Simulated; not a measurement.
# Which isomer of CH3BBrFSi gives these data?

These gas-phase data were calculated for one isomer of CH3BBrFSi at r2SCAN-D4/def2-SVP (harmonic, unscaled wavenumbers; equilibrium rotational constants with average atomic masses):

- rotational constants: 7.351, 0.9636, 0.8519 GHz
- all wavenumbers above 1500 cm⁻¹: 3193, 2294, 2262

Candidates:

(1) `FB/C=[SiH]\Br`, a singlet
(2) `FB(Br)C=[SiH2]`, a singlet
(3) `FB/C=[SiH]/Br`, a singlet

**Question.** Which structure fits?

**Answer.** Candidate (2). No mode falls between 2350 and 2900 cm⁻¹, where the B–H stretch of (1), (3) would stand.

The same quantities for all candidates:

```tsv
	rotational constants (GHz)	wavenumbers above 1500 cm⁻¹	E above the lowest, r2SCAN-D4/def2-SVP (kcal/mol)
(1)	6.072, 0.9352, 0.8104	3147, 2594, 2278	1.5
(2)	7.351, 0.9636, 0.8519	3193, 2294, 2262	0.6
(3)	20.06, 0.689, 0.6661	3192, 2566, 2299	0.0
```

Each candidate is one conformer. Programs: an electronic-structure code.

Time and hardware: 6 timed runs behind this (inputs of 8 atoms) needed 22 s to 1.7 min of wall time each (median 68 s), on 2 threads of Arm Neoverse V1. The hosts were shared, and the program was a development build.
